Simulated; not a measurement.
Relaxations of different proposals for one formula. Al(Et)3, drawn as C[CH2][Al]([CH2]C)[CH2]C. Multiplicity 1 throughout.

Each start was first relaxed at a cheaper level, as named. Atoms are numbered as in the pre-relaxed start A:

```xyz
22

Al     0.0593     0.4097     0.0160
C     -0.9754     0.7449    -1.6771
C     -1.8439    -0.3943    -2.2312
H     -0.2833     1.0699    -2.4697
H     -1.6192     1.6230    -1.5040
H     -2.5784    -0.7147    -1.4942
H     -1.2305    -1.2564    -2.4875
H     -2.3792    -0.0827    -3.1296
C      0.2219    -1.3342     1.0095
C     -0.7614    -2.4554     0.6405
H      0.1173    -1.1198     2.0859
H      1.2458    -1.7269     0.9080
H     -0.6507    -2.7384    -0.4047
H     -1.7903    -2.1313     0.7906
H     -0.5941    -3.3446     1.2505
C      1.0273     1.9968     0.7812
C      2.3473     1.6210     1.4743
H      0.4060     2.5419     1.5069
H      1.2388     2.7304    -0.0113
H      3.0452     1.1860     0.7596
H      2.1738     0.8844     2.2582
H      2.8239     2.4910     1.9281
```
Charge 0, spin multiplicity 1.

The numbers are results of PBE/def2-SVP, restricted, not measurements.

```
                                                                     start  first stationary point     final structure  point group  ΔE (kcal/mol)
-  -----------------------------------------------------------------------  ----------------------  ------------------  -----------  -------------
A  every atom displaced at random, sigma 0.10 A; pre-relaxed with GFN2-xTB                 minimum          same bonds           C1            0.0
B            positions of Al1 and C16 exchanged; pre-relaxed with GFN2-xTB                 minimum  CC[C](C)([AlH2])CC           C1           15.4
C               bond Al1-C16 stretched by 1.4 A; pre-relaxed with GFN2-xTB                 minimum          same bonds           C1            0.0
```

ΔE is the electronic energy of the final structure above the lowest one found. Bonds are judged by distance (1.2 times the sum of covalent radii, 1.32 for bridging hydrogen, 1.5 where pieces are held stiffly; atoms across a flat four-ring of two O, N, S or halogen bridges, and doubly bridged s-block atoms, are not joined). A few starts can't show that the lowest structure is among them.
B: The multiplicity was held at 1; other spin states were not compared.
